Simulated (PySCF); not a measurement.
Cartesian coordinates (Å):
```xyz
6

B      1.6038     0.0905    -0.0379
B      0.0855     0.0162    -0.0005
C     -1.3090    -0.1641     0.2454
O     -1.2922     0.4189    -0.9067
H      2.7783     0.1333    -0.0262
H     -2.2090    -0.4661     0.7758
```
Charge 0, spin multiplicity 1.

Estimate the vertical ionisation energy (Delta-SCF), total energy and dipole moment that r2SCAN-D4/def2-TZVP (PySCF) returns for this input.


```
Quantity                                      Result
--------------------------------------  ------------
vertical ionisation energy (Delta-SCF)       7.77 eV
total energy                            -164.0376 Ha
dipole moment                              0.276 e·Å
```
